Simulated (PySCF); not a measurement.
**33S chemical shifts**

PySCF 2.14 calculation with GFN2-xTB structure and shielding tensors at PBE0/pcSseg-1 (GIAO); single conformer, non-relativistic, fast rotation and ring inversion assumed for equivalent nuclei, no solvent.

Shieldings were converted by a linear fit to measured shifts: 33S: δ = 158.28 − 0.937σ (rms 33.3 ppm, 20 shifts vs sulfate, solution or neat liquid). A few per cent of atoms miss by over 2 rms, more outside the fitted compound classes.

(1) Give the 33S shifts of `C=Cc1csc(S(=O)(=O)Cl)c1`, `C=Cc1ccc(S(=O)(=O)Cl)s1`, `C#C[C@@]12C[C@H]3[C@@H]([C@@H]1S)[C@]32S`, `O=c1occ([SiH3])s1`.

(2) Order these by 33S shift, lowest first.
A. O=C1CS[SiH2]C1=O
B. c1ccsc1
C. O=CC(=C=S)O[SiH3]
D. O[SiH]1SCCS1
E. [SiH3]c1cccc2snnc12
F. C#C[C@@H]1CS1

Answers

(1) 
```csv
compound,environment,δ (ppm)
[CH2:1]=[CH:2][c:3]1[cH:4][s:5][c:6]([S:7](=[O:8])(=[O:9])[Cl:10])[cH:11]1,S7: sulfonyl sulfur,-24
[CH2:1]=[CH:2][c:3]1[cH:4][s:5][c:6]([S:7](=[O:8])(=[O:9])[Cl:10])[cH:11]1,S5: aromatic ring sulfur,-97
[CH2:1]=[CH:2][c:3]1[cH:4][cH:5][c:6]([S:7](=[O:8])(=[O:9])[Cl:10])[s:11]1,S7: sulfonyl sulfur,-24
[CH2:1]=[CH:2][c:3]1[cH:4][cH:5][c:6]([S:7](=[O:8])(=[O:9])[Cl:10])[s:11]1,S11: aromatic ring sulfur,-107
[CH:1]#[C:2][C@@:3]12[CH2:4][C@H:5]3[C@@H:6]([C@@H:7]1[SH:8])[C@@:9]23[SH:10],S8: thiol sulfur,-380
[CH:1]#[C:2][C@@:3]12[CH2:4][C@H:5]3[C@@H:6]([C@@H:7]1[SH:8])[C@@:9]23[SH:10],S10: thiol sulfur,-401
O=c1occ([SiH3])s1,ring sulfur,-177
```

(2) A (-495 ppm, sulfur bonded to C, Si, in a 5-membered ring), F (-446 ppm, sulfide sulfur), D (-396 ppm, sulfur bonded to C, Si, in a 5-membered ring), B (-102 ppm, aromatic ring sulfur), E (155 ppm, aromatic ring sulfur), C (403 ppm, thione sulfur).

Cost: 10 timed runs behind this (PBE0/pcSseg-1 NMR shielding; inputs of 9 to 18 atoms) needed 7.2 to 88 s of wall time each (median 52 s), on one thread of various Arm Neoverse and Intel Xeon processors (where recorded). Some hosts were shared, so the times are rough.
